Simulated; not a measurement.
Reactions of C$_{2}$H$_{7}$N (`CCN`).

Program: an electronic-structure code. Geometries: PBE0-D4/def2-TZVP. ΔE: electronic, gas phase. CBS: MP2 limit from def2 TZ/QZ plus the TZ coupled-cluster correction, frozen cores. This one scheme is used for every species. DFT in def2-TZVPP. B3LYP here is the variant with VWN-RPA as its local correlation; programs differ in this. Elements past krypton have def2 core potentials. For I, Se outer-core shells are correlated without core-valence functions, which leaves a few kJ/mol of doubt a bond. Scalar relativity is left out up to krypton. Each species was taken in one conformer, which may not be the lowest.

| reaction | MP2/CBS(def2) (kJ/mol) | PBE0-D4 (kJ/mol) | B3LYP-D4 (kJ/mol) |
| --- | --- | --- | --- |
| `CCN` + `[SiH3][SeH]` → `C[Se][SiH3]` + CH₃NH₂ | 10 | 13 | 11 |
| `CCN` + `NCS` → `CCNCS` + NH₃ | -23 | -19 | -19 |
| `CCN` + `O[SiH3]` → `NCO[SiH3]` + CH₄ | 16 | 8 | 2 |
| `CCN` + `BN[SiH3]` → `BN([SiH3])CC` + NH₃ | -14 | -8 | -9 |
| `CCN` + CH₃NH₂ → `CNCN` + CH₄ | 0 | -2 | -4 |
| `CCN` + HI → `CI` + CH₃NH₂ | 5 | 13 | 10 |

(1) Give the CCSD(T)/CBS values in the same order. (Estimate.)

Largest T1 diagnostic: 0.012, for `BN[SiH3]`.

## Answers

(1) The calculation gave: 13, -20, 13, -11, 1, 8 kJ/mol.

Wall times of runs on species here (2 to 15 atoms): PBE0-D4/def2-TZVPP single point (15 runs), 0.25 to 7 s each; PBE0-D4/def2-TZVP vibrational analysis (14 runs), 1.7 s to 7.2 min each. They ran on 2 to 4 threads of various AMD EPYC and Arm Neoverse processors (where recorded). Some hosts were shared, so the times are rough. The program was a development build.
